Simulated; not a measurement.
Results of a calculation; reference values are marked as such.
Numerical settings for neutral uranium, [Rn] 5f3 6d1 7s2. Code: a radial shooting solver on a logarithmic mesh with Libxc functionals. Model: scalar-relativistic Kohn-Sham, BLYP, spin-polarised, spherical densities, finite nucleus; open shells are filled with parallel spins first (spin-orbit coupling, left out, can overturn this in heavy ions); Fermi nuclear charge, rms radius 5.8571 fm. The defaults (mesh step 0.008 in ln r, mesh end at 40 bohr or more with all orbitals vanishing there, Anderson mixing 0.5 over 9 steps, residual threshold near 1e-9 with the energy settled to 1e-9 hartree or 1e-11 of itself, here a cap of 73 iterations) give E = -27962.699 hartree and 6d at -2.447 eV in 15 iterations. Run on one thread of a shared host, so times are rough (Intel(R) Xeon(R) Platinum 8559C): 0.36 s of CPU time, 0.36 s wall, 15 iterations on 2440 mesh points. Changes against that run (0 stands for a change within the tolerance of the run):

setting,iterations,converged,E (mhartree),e(6d) (meV),CPU (s)
mesh step in ln r 0.08,2,no,diverged,-,0.03
mesh step in ln r 0.005,16,yes,0,0,0.59
mesh step in ln r 0.2,4,no,diverged,-,0.02
residual threshold 0.1,10,yes,0,-0.115,0.28
residual threshold 0.01,10,yes,0,-0.115,0.26
mixing 0.2,18,yes,0,0,0.47
"linear mixing, mixing 0.5",30,yes,0,0,0.59
"linear mixing, mixing 1",73,no,+4.7e+05,-9.91e+05,6.5
mixing history 20,19,yes,0,0,0.41
iteration cap 3,3,no,-245,-934,0.11

No run marked as converged misses the energy by more than 1 mhartree. A mesh that ends early acts as a hard wall.
